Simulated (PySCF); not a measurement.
Stepwise substitution at one centre (In N(CH3)2-H). All species are isolated molecules in the gas phase. One relaxed conformer stands for each flexible species; it need not be the lowest. Strings in code marks are SMILES.

These are PySCF 2.14.0 with PBE-D3(BJ)/def2-TZVP // CAM-B3LYP-D3(BJ)/def2-SVP values and carry that method's errors. Excitations are Tamm–Dancoff values on a coarser integration grid. The basis has no diffuse functions, so Rydberg states are missing or too high.

| species | LUMO (eV) | brightest of the four lowest singlets (TDA) (eV) |
|---|---|---|
| 0 of 3 N(CH3)2 replaced by H (`C[N](C)[In]([N](C)C)[N](C)C`) | -1.56 | 3.91 |
| 1 of 3 N(CH3)2 replaced by H (`C[N](C)[InH][N](C)C` (C–N–In–N torsion -170°, N–In–N–C torsion 9°)) | -1.32 | 3.67 |
| 2 of 3 N(CH3)2 replaced by H (`C[N](C)[InH2]`) | -1.88 | 3.80 |
| 3 of 3 N(CH3)2 replaced by H (`[InH3]`) | … | – |

Question: Some entries are withheld; supply them.

Answer: 
- 3 of 3 N(CH3)2 replaced by H (`[InH3]`), LUMO (eV): -2.65
